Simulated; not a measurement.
`[BH2][Zn][OH]` + CH₃OH → `C[O][Zn][OH]` + BH₃  (cleavage of the Zn–B bond)

Computed with an electronic-structure code on PBE0-D4/def2-TZVP structures; ΔE is electronic, products minus reactants. CCSD(T)/CBS is the MP2 limit (def2-TZVPP, def2-QZVPP) plus CCSD(T) − MP2 in def2-TZVPP, frozen cores. This one scheme is used for every species. DFT in def2-TZVPP. B3LYP here is the variant with VWN-RPA as its local correlation; programs differ in this. HSE06 is defined as in plane-wave codes. Scalar relativity is left out up to krypton. Each species was taken in one conformer, which may not be the lowest.

`[BH2][Zn][OH]`:

Cartesian coordinates in Å:
```
B 0.664 -0.149 -1.322
Zn -0.277 0.176 0.454
O -1.125 0.574 1.972
H 1.183 -1.196 -1.585
H 0.732 0.697 -2.167
H -1.178 -0.102 2.649
```

CH₃OH:

Z-matrix (Å, degrees):
```
C
O 1 1.409
H 1 1.097 2 112.4
H 1 1.090 2 107.0 3 -118.5
H 1 1.097 2 112.4 3 123.0
H 2 0.959 1 108.5 3 -61.6
```

`C[O][Zn][OH]`:

```xyz
8

C    -1.432   -0.401    0.441
O    -0.412   -0.688   -0.474
Zn    1.103    0.199   -0.635
O     2.599    1.072   -0.980
H    -2.248   -1.116    0.287
H    -1.851    0.607    0.312
H    -1.107   -0.496    1.486
H     3.348    0.823   -0.436
```

BH₃:

Cartesian coordinates in Å:
```
B 0.000 0.000 0.000
H -1.095 0.101 -0.463
H 0.571 -1.047 -0.041
H 0.524 0.946 0.505
```

(1) Is it downhill or uphill in electronic energy at CCSD(T)/CBS, and by how much? (Estimate.)

(2) What do these levels give: revPBE-D4, B97M-V, PBE0-D4, BHLYP-D4, BLYP, B3LYP, r2SCANh, HSE06, HF/def2-SVP, HF/def2-TZVPP, MP2/def2-TZVPP, CCSD(T)/def2-TZVPP? (Estimate.)

(3) What do rigid-rotor, harmonic-oscillator terms from PBE0-D4/def2-TZVP frequencies (298.15 K, 1 bar) make of the CCSD(T)/CBS value? (Best estimate.)

Largest T1 diagnostic among the species: 0.017.

## Answers

(1) The calculation gave: Downhill: ΔE = -30.6 kJ/mol.

(2) Computed: revPBE-D4 -15.5, B97M-V -23.8, PBE0-D4 -16.6, BHLYP-D4 -31.5, BLYP -21.9, B3LYP -24.0, r2SCANh -23.0, HSE06 -15.8, HF/def2-SVP -43.5, HF/def2-TZVPP -42.9, MP2/def2-TZVPP -36.1, CCSD(T)/def2-TZVPP -30.9 kJ/mol.

(3) The calculation gave: ΔZPE = -8.1 kJ/mol, ΔH = -37.1 kJ/mol, ΔS = -14 J/(mol·K), ΔG = -32.9 kJ/mol.

From PBE to PBE0 (25 % exact exchange), in def2-TZVPP and without D4, ΔE moves by −3.9 kJ/mol. In def2-TZVPP, CCSD(T) changes the Hartree–Fock value by +11.9 kJ/mol (the triples alone add +0.8 kJ/mol) and MP2 changes it by +6.8 kJ/mol.

Wall-clock times of runs on species here (4 to 8 atoms): CCSD(T)/def2-SVP single point (2 runs), 0.3 to 0.55 s each on 2 threads; PBE-D4/def2-TZVPP single point (4 runs), 0.65 to 2.3 s each on 2 to 4 threads; BHLYP-D4/def2-TZVPP single point (4 runs), 0.4 to 2.6 s each on 2 to 4 threads; CCSD(T)/def2-TZVPP single point (2 runs), 0.85 to 6.5 s each on 2 threads; PBE0-D4/def2-TZVP relaxation (4 runs), 2 to 36 s each on 2 to 4 threads; CCSD(T)/def2-QZVPP single point (2 runs), 4.6 to 87 s each on 2 threads. The processor was Arm Neoverse V1 (where recorded). Some hosts were shared, so the times are rough. The program was a development build.
